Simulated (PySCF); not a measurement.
# Correlation energy of Be (beryllium, neutral)

[He] 2p2, high-spin 3P determinant (an excited configuration). All numbers are calculated (PySCF 2.14, the spin-free X2C one-electron Hamiltonian (Gaussian nucleus), in dyall-acv3z). Frozen: 1s2; 2 electrons correlated; the 10 highest virtual orbitals of each spin left out.

With two correlated electrons CCSD is exact within the correlated space (frozen core and kept virtual orbitals).

| level | correlation energy (mhartree) |
| --- | --- |
| CCSD | -9.15 |

Diagnostics: T1 = 0.0037, D1 = 0.0053, largest double amplitude 0.042.

Cost of the coupled-cluster step: roughly 2.7 core-seconds, for 2 correlated electrons.

Iterations:

```
CC2 = 0
CCSD nocc = (np.int64(2), np.int64(0)), nmo = (65, 65)
frozen orbitals [[0, 66, 67, 68, 69, 70, 71, 72, 73, 74, 75], [0, 66, 67, 68, 69, 70, 71, 72, 73, 74, 75]]
max_cycle = 100
direct = 0
conv_tol = 1e-08
conv_tol_normt = 1e-06
diis_space = 8
diis_start_cycle = 0
Init t2, MP2 energy = -0.00607814979903344
Init E_corr(UCCSD) = -0.00607814979938092
cycle = 1  E_corr(UCCSD) = -0.00798870732960562  dE = -0.00191055753  norm(t1,t2) = 0.0257421
cycle = 2  E_corr(UCCSD) = -0.0086785260366142  dE = -0.000689818707  norm(t1,t2) = 0.010768
cycle = 3  E_corr(UCCSD) = -0.00915556976872867  dE = -0.000477043732  norm(t1,t2) = 0.00493746
cycle = 4  E_corr(UCCSD) = -0.00915049592928488  dE = 5.07383944e-06  norm(t1,t2) = 0.000956096
cycle = 5  E_corr(UCCSD) = -0.00915169548111914  dE = -1.19955183e-06  norm(t1,t2) = 0.000130506
cycle = 6  E_corr(UCCSD) = -0.00915111452051898  dE = 5.809606e-07  norm(t1,t2) = 1.63416e-05
cycle = 7  E_corr(UCCSD) = -0.00915134113581196  dE = -2.26615293e-07  norm(t1,t2) = 3.93409e-06
cycle = 8  E_corr(UCCSD) = -0.00915136503155517  dE = -2.38957432e-08  norm(t1,t2) = 5.2208e-06
cycle = 9  E_corr(UCCSD) = -0.00915127733613289  dE = 8.76954223e-08  norm(t1,t2) = 1.5176e-06
cycle = 10  E_corr(UCCSD) = -0.0091512926975126  dE = -1.53613797e-08  norm(t1,t2) = 2.02676e-07
cycle = 11  E_corr(UCCSD) = -0.00915129243992496  dE = 2.57587634e-10  norm(t1,t2) = 1.62258e-08
UCCSD converged
E(UCCSD) = -14.34794106950991  E_corr = -0.009151292439924963
```
